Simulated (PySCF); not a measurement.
## Structure elucidation problem

An unknown has the formula C$_{10}$H$_{12}$O. Its calculated NMR data are:

$^{1}$H NMR (400 MHz, computed): δ 8.49 (d, 2H), 7.82 (m, 1H), 7.77 (m, 2H), 2.90 (t, 2H), 1.89 (m, 2H), 1.13 (t, 3H).

$^{13}$C{$^{1}$H} NMR (computed): δ 203.1 (C), 140.4 (C), 138.9 (CH), 134.7 (CH), 133.8 (CH), 45.0 (CH2), 21.4 (CH2), 15.9 (CH3).

PySCF 2.14.0 with density-fitted response routines calculation with shieldings: GIAO PBE0/pcSseg-1 and geometry: GFN2-xTB; non-relativistic Hamiltonian, a single conformation, equivalent nuclei averaged, no solvent.

Scale: TMS for $^{1}$H (σ = 31.72 ppm) and $^{13}$C (σ = 186.93 ppm) (reference shieldings calculated alike).

Which candidate is it?
A. COc1c(C)ccc2c1CC2
B. C=Cc1ccc(CO)cc1C
C. CCCC(=O)c1ccccc1

Answers

C. 

1. Rings plus π bonds: 5 (1 ring in the answer).
2. 8 carbon signals for 10 carbons: some carbons are equivalent by symmetry or fast rotation.
3. Carbon types of the structure: 2 × C, 5 × CH, 2 × CH2, 1 × CH3, which accounts for all hydrogens.
4. δC 203.1: ketone carbonyl carbon; the double bond to the heteroatom, with no lone-pair donor beside it, deshields it most.
5. δC 140.4: substituted aromatic carbon.
6. δC 138.9, 134.7, 133.8: aromatic CH; the aromatic region.
7. δC 21.4: sp3 CH2; saturated and bonded to C and H only.
8. δH 1.13: hydrogen on a methyl carbon; far from electronegative atoms and π systems.

The others: C=Cc1ccc(CO)cc1C would give 10 carbon signals, not 8; COc1c(C)ccc2c1CC2 would give 10 carbon signals, not 8.

Shifts are as computed. Against solution values, carbons near 30 ppm lie about +3 ppm off and those near 130 ppm about +5 ppm. Of 1211 compounds with measured shifts, 218 miss one by over three times the rms of a fit or turn the order of signals round; such compounds aren't used in these exercises. Multiplicities follow the n + 1 count of equivalent neighbours, as no J values were calculated; m marks all less simple cases, F and P coupling included.

Time and hardware: 3 timed runs behind this (PBE0/pcSseg-1 NMR shielding; inputs of 23 atoms) took 57 to 69 s of wall time each, on one thread of Arm Neoverse V1 (where recorded). Some hosts were shared, so the times are rough.
